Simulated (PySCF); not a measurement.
## Exact mass, isotope pattern and composition

Species: `FC(F)=C(F)[C@@H]1C[C@@H]2CC[C@@H]21`.

Calculated from tabulated atomic weights, isotope masses and abundances; no fragmentation.

**Question.** What are the average molar mass and the monoisotopic mass?

**Answer.** For C8H9F3, with standard atomic weights, 3 × 18.998 + 8 × 12.011 + 9 × 1.008 = 162.154 g/mol. From the most abundant isotopes (19F, 12C, 1H), 3 × 18.998403 + 8 × 12.000000 + 9 × 1.007825 = 162.0656 u.

**Question.** Work out the cluster of the molecular ion M+•, one line a nominal mass.

**Answer.** 
```
nominal mass  m/z (centroid)  relative intensity
         162        162.0651               100.0
         163        163.0685                 8.8
         164        164.0719                 0.3
```

Cut off at 0.1 %. One electron mass, 0.00055 u, is taken off.

**Question.** What resolving power m/Δm just matches the spacing of the species with one 13C and with one 2H?

**Answer.** They lie 0.00292 u apart at mass 163.07, so m/Δm is about 56000.

**Question.** How many rings plus π bonds does the formula give with the usual valences, and does the nitrogen rule hold?

**Answer.** (2 × 8 + 2 + 0 − 12)/2 = 3; the structure has 2 rings and 1 π bond. The nominal mass 162 is even, with 0 nitrogens, as the rule says.

**Question.** What share of all molecules is the monoisotopic species?

**Answer.** 1^3 × 0.9893^8 × 0.999885^9 = 91.66 %.

**Question.** Which m/z would the protonated, sodiated and deprotonated molecule have?

**Answer.** [M+H]+ 163.0729, [M+Na]+ 185.0549, [M−H]− 161.0584, for the monoisotopic species (arithmetic only; whether such ions form is another matter).

Time and hardware: the PBE0/pcSseg-1 NMR shielding run behind this (20 atoms in its input) took 55 s on one thread (processor not recorded).
